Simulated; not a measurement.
The same path of CH6Ge (8 atoms, charge 0, multiplicity 1) was run twice with different band settings. Lost on the way: Ge1–H2, Ge1–C3. Made: H2–C3.

Level of theory: RKS PBE-D4/def2-SVP.

Relaxed end points:

```xyz
8
Properties=species:S:1:pos:R:3
Ge 0.176 -0.028 0.360
H -0.265 -0.302 1.824
C 2.139 0.032 0.238
H 2.573 -0.934 0.560
H 2.454 0.231 -0.805
H 2.539 0.834 0.888
H -0.437 1.323 -0.096
H -0.389 -1.157 -0.545
```

```xyz
8
Properties=species:S:1:pos:R:3
Ge -0.803 -0.021 0.461
H 1.189 -0.125 1.246
C 2.122 -0.023 0.621
H 2.609 -1.014 0.604
H 1.910 0.317 -0.407
H 2.747 0.724 1.144
H -0.522 1.217 -0.533
H -0.462 -1.073 -0.712
```

Common settings: movable images 7; climbing image yes; spring 5.0 eV/Å²; optimiser quadratic models (default); start path through a guess of the saddle point; iteration limit 60; end points relaxed.

| run | force threshold |
| --- | --- |
| 1 | 0.05 eV/Å |
| 2 | 0.2 eV/Å |

Problem. What does each run give, and how far can it be trusted?

Solution. Run 1: converged after 16 iterations, highest image 2.386 eV above the first end. A vibrational analysis at the climbing image gives one clearly imaginary mode, 1049i cm⁻¹: a first-order saddle point.
Run 2: converged after 6 iterations, highest image 2.403 eV above the first end. The threshold of 0.2 eV/Å is loose, so the images may lie well off the minimum-energy path. The order of the stationary point at the top wasn't checked.
The orbitals stay closed-shell, which can raise the energy where a bond breaks towards radicals; this wasn't checked here.

Wall-clock times: PBE-D4/def2-SVP relaxation (2 runs, 8 atoms), 5.5 to 8.8 s each; PBE-D4/def2-SVP vibrational analysis, 28 s; PBE-D4/def2-SVP path search (2 runs, 8 atoms), 43 s to 1.7 min each. They ran on 2 threads of Arm Neoverse V1. Launch command: `dft run input.yaml --threads 2 --pin off --max-ram 3072MiB --backend cpu --events-out ev --progress --plain --runs-dir out`. Each time covers all that its run computed. The hosts were shared with other jobs. The program was a development build.
